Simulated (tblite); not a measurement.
C3H4OSi.
SMILES: `O=c1cc1[SiH3]`

All values are computed: GFN2-xTB (tblite) harmonic vibrations without scaling, gas phase. The method is semi-empirical: single wavenumbers can be off by several per cent or more. Modes of hydrogen on silicon can be 10 to 20 % off.

Harmonic wavenumbers (cm⁻¹): 54.6, 147.4, 201.7, 450.4, 487.8, 528.0, 548.1, 577.6, 742.0, 758.3, 779.0, 780.8, 851.1, 981.5, 1049.2, 1624.1, 2059.1, 2269.2, 2292.2, 2293.1, 3168.2.

A = 11308, B = 2219, C = 1896 MHz; mass 84.003 u (most abundant isotopes); point group Cs, symmetry number 1.

Q: Zero-point energy?

A: ½Σν̃ = 11322 cm⁻¹ = 32.37 kcal/mol.

Q: Entropy at 273.15 K, 1 bar (ideal gas, RRHO, classical rotation)?

A: Translation 38.79, rotation 26.05, vibration 12.55: S = 77.4 cal/(mol K).

Q: And Cp and H(273.15 K) − H(0)?

A: Cp = 22.58 cal/(mol K), of which vibrations give 14.64 (their classical limit is 21 R = 41.7); H(273.15 K) − H(0) = 4.04 kcal/mol without the zero-point energy, 1.87 from vibrations.

Q: How do the functions run with temperature in this model?

A: 
```csv
T (K),S (cal/(mol K)),Cp (cal/(mol K)),H − H(0) (kcal/mol),G − H(0) (kcal/mol),ln q(vib)
50,52.8,10.3,0.45,-2.19,0.25
100,60.7,12.6,1.02,-5.05,0.80
298.15,79.4,23.9,4.62,-19.06,3.19
373.15,85.2,27.4,6.55,-25.23,4.15
500,93.8,31.7,10.32,-36.60,5.79
750,107.9,37.4,19.02,-61.89,8.85
1000,119.2,41.0,28.85,-90.31,11.63
```

q(vib) and H(0) count from the zero-point level.

Q: What must be added to the electronic energy to get the Gibbs energy at 273.15 K and 1 bar?

A: ZPE + [H(273.15 K) − H(0)] − T·S = 32.37 + 4.04 − 21.14 = 15.27 kcal/mol.

Q: Which modes carry the vibrational entropy at 273.15 K?

A: 54.6 cm⁻¹: 4.47; 147.4 cm⁻¹: 2.54; 201.7 cm⁻¹: 1.96; 450.4 cm⁻¹: 0.68; 487.8 cm⁻¹: 0.58; 528.0 cm⁻¹: 0.49 cal/(mol K); the other 15 give 1.83 together.

Q: Blend soft modes into free rotors: weight 1/[1 + (100 cm⁻¹/ν̃)⁴] for the oscillator and the rest for a rotor with moment μB/(μ + B), μ = h/(8π²ν), B = 10⁻⁴⁴ kg m². What vibrational entropy results?

A: 11.52 cal/(mol K) in place of 12.55, which changes −T·S at 273.15 K by +0.28 kcal/mol.

Hindered rotation and anharmonicity are outside this model.

Time and hardware: the GFN2-xTB harmonic vibrations run behind this (9 atoms in its input) took 0.11 s of wall time on one thread of Arm Neoverse V2. The host was shared with other jobs.
